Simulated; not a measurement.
Reactions of C2H8BGa (`B[CH2][GaH][CH3]`).

Calculated with an electronic-structure code (gas phase, PBE0-D4/def2-TZVP geometries, no zero-point term in ΔE). CCSD(T)/CBS adds triple-zeta CCSD(T) − MP2 to the extrapolated MP2 energy (def2 sets, frozen cores). This one scheme is used for every species. Functionals use def2-TZVPP. Triplets are unrestricted, without spin–orbit coupling. For Ga outer-core shells are correlated without core-valence functions, which leaves a few kJ/mol of doubt a bond. Scalar relativity is left out up to krypton. Each species was taken in one conformer, which may not be the lowest.

```csv
reaction,CCSD(T)/CBS(def2) (kcal/mol)
`B[CH2][GaH][CH3]` + `N=C(F)Cl` → `[CH3][GaH][C](=N)F` + `BCCl`,9.2
`B[CH2][GaH][CH3]` → `C[BH][GaH][CH3]`,10.9
`B[CH2][GaH][CH3]` + H₂ → `[CH3][GaH2]` + `BC`,3.6
`B[CH2][GaH][CH3]` + CH₃OH → `BCOC` + `[CH3][GaH2]`,28.4
`B[CH2][GaH][CH3]` + `N[SiH2]CO` → `BN[SiH2]CO` + `[CH3][GaH][CH3]`,?
`B[CH2][GaH][CH3]` + `N=C[SiH3]` → `[CH3][GaH]/[N]=C\[SiH3]` + `BC`,?
`B[CH2][GaH][CH3]` → `B[CH2][GaH2]` + `[CH2]` (triplet),113.9
`B[CH2][GaH][CH3]` + H₂ → `[CH3][GaH][CH3]` + BH₃,?
`B[CH2][GaH][CH3]` + `OC(F)Cl` → `BOC(F)Cl` + `[CH3][GaH][CH3]`,-19.8
`B[CH2][GaH][CH3]` + `C=C=NC` → `BN=C=C` + `C[CH2][GaH][CH3]`,-21.6
```

**Question.** Fill in the missing values. (Best estimate.)

**Answer.** The calculation gave: `B[CH2][GaH][CH3]` + `N[SiH2]CO` → `BN[SiH2]CO` + `[CH3][GaH][CH3]`: -22.0 kcal/mol; `B[CH2][GaH][CH3]` + `N=C[SiH3]` → `[CH3][GaH]/[N]=C\[SiH3]` + `BC`: -1.5 kcal/mol; `B[CH2][GaH][CH3]` + H₂ → `[CH3][GaH][CH3]` + BH₃: +7.0 kcal/mol.

Largest T1 diagnostic: 0.017, for `BN=C=C`.

Wall times of runs on species here (2 to 13 atoms): PBE0-D4/def2-TZVPP single point (23 runs), 0.05 to 4.6 s each on 2 to 4 threads, plus one NVIDIA H100 GPU for one of the runs; PBE0-D4/def2-TZVP vibrational analysis (19 runs), 0.15 s to 3.1 min each on 2 to 4 threads, plus one NVIDIA H100 GPU for one of the runs. They ran on various AMD EPYC and Arm Neoverse processors (where recorded). Some hosts and some GPUs were shared, so the times are rough. The program was a development build.
